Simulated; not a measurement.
Valence configurations of Bh+ (all share [Rn]). Method: Dirac Kohn-Sham, PBE, spin-unpolarised, spherical densities, finite nucleus; open shells fill j = l - 1/2 first; Fermi nuclear charge, rms radius 5.97 fm (estimated from 0.836 A^(1/3) + 0.57 fm); computed with a radial shooting solver on a logarithmic mesh with Libxc functionals. Energies are relative to 5f14 6d4 7s2; eigenvalues in eV.

| valence | E (eV) | e(5f5/2) | e(5f7/2) | e(6d3/2) | e(6d5/2) | e(7p1/2) |
|---|---|---|---|---|---|---|
| 5f14 6d4 7s2 | 0.000 | -46.424 | -42.342 | -13.570 | - | - |
| 5f14 6d4 7s1 7p1 | 5.825 | -47.560 | -43.477 | -14.482 | - | -9.423 |
| 5f14 6d6 | 6.282 | -43.548 | -39.470 | -11.736 | -10.090 | - |
| 5f14 6d4 7p2 | 11.765 | -48.657 | -44.573 | -15.353 | - | -9.953 |
| 5f13.5 6d4.5 7s2 | 15.879 | -49.467 | -45.320 | -14.297 | -12.379 | - |
| 5f13.5 6d4.5 7s1.5 7p0.5 | 18.842 | -50.036 | -45.889 | -14.760 | -12.820 | -9.298 |
| 5f14 6d3 7p3 | 20.742 | -52.897 | -48.805 | -18.382 | - | -11.567 |
| 5f14 6d2 7s1 7p3 | 21.409 | -55.106 | -51.007 | -19.702 | - | -12.084 |
| 5f14 6d2 7p4 | 31.581 | -57.183 | -53.082 | -21.360 | - | -13.088 |
| 5f14 6d1 7p5 | 44.315 | -61.498 | -57.385 | -24.285 | - | -14.534 |

NIST lists [Rn] 5f14 6d4 7s2 as the ground configuration; this level of theory agrees among the configurations tried. The energies are those of spherical spin-averaged densities, not of single terms.

Run times: 10 timed runs behind this took 0.26 to 0.3 s of wall time each (median 0.29 s), on one thread (processor not recorded).
